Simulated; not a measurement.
Reactions of `[SiH3]CBS`.

Calculated with an electronic-structure code (gas phase, PBE0-D4/def2-TZVP geometries, no zero-point term in ΔE). CCSD(T)/CBS adds triple-zeta CCSD(T) − MP2 to the extrapolated MP2 energy (def2 sets, frozen cores). This one scheme is used for every species. DFT in def2-TZVPP. def2 core potentials past Kr. For Sb, Sc, Sn outer-core shells are correlated without core-valence functions, which leaves a few kJ/mol of doubt a bond. Scalar relativity is left out up to krypton. Each species was taken in one conformer, which may not be the lowest.

| reaction | CCSD(T)/CBS(def2) (kJ/mol) |
| --- | --- |
| `[SiH3]CBS` + `N[SiH](O)F` → `O[SiH](F)NBS` + `C[SiH3]` | -89 |
| `[SiH3]CBS` + `[OH][Sn][Cl]` → `[SiH3][O][Sn][Cl]` + `CBS` | -103 |
| `[SiH3]CBS` + `OB(O)O` → `OB(O)OC[SiH3]` + `BS` | ? |
| `[SiH3]CBS` + CH₃SH → `CSBS` + `C[SiH3]` | -64 |
| `[SiH3]CBS` + `CO[SiH2]S` → `CO[SiH2]S[SiH3]` + `CBS` | -60 |
| `[SiH3]CBS` + `[OH][SbH2]` → `[OH][SbH][CH2][SiH3]` + `BS` | ? |
| `[SiH3]CBS` + `[OH][SnH2][Cl]` → `[SiH3][O][SnH2][Cl]` + `CBS` | ? |
| `[SiH3]CBS` + `N=C(N)O` → `N/C(O)=N\[SiH3]` + `CBS` | -56 |
| `[SiH3]CBS` + `[OH][Sc]([F])[F]` → `[F][Sc]([F])[O][SiH3]` + `CBS` | -102 |
| `[SiH3]CBS` + `CCO` → `CCOBS` + `C[SiH3]` | -111 |

Fill in the missing values. (Best estimate.)

The calculation gave: `[SiH3]CBS` + `OB(O)O` → `OB(O)OC[SiH3]` + `BS`: +144.6 kJ/mol; `[SiH3]CBS` + `[OH][SbH2]` → `[OH][SbH][CH2][SiH3]` + `BS`: +14.3 kJ/mol; `[SiH3]CBS` + `[OH][SnH2][Cl]` → `[SiH3][O][SnH2][Cl]` + `CBS`: -95.0 kJ/mol.

Largest T1 diagnostic: 0.017, for `[OH][Sc]([F])[F]`.

Wall-clock times of runs on species here (4 to 13 atoms): PBE0-D4/def2-TZVPP single point (24 runs), 0.35 to 5.5 s each on 2 to 4 threads, plus one NVIDIA H100 GPU for one of the runs; PBE0-D4/def2-TZVP vibrational analysis (20 runs), 7.5 s to 3.9 min each on 2 to 4 threads, plus one NVIDIA H100 GPU for one of the runs. They ran on various AMD EPYC, Arm Neoverse and Intel Xeon processors (where recorded). Some hosts and some GPUs were shared, so the times are rough. The program was a development build.
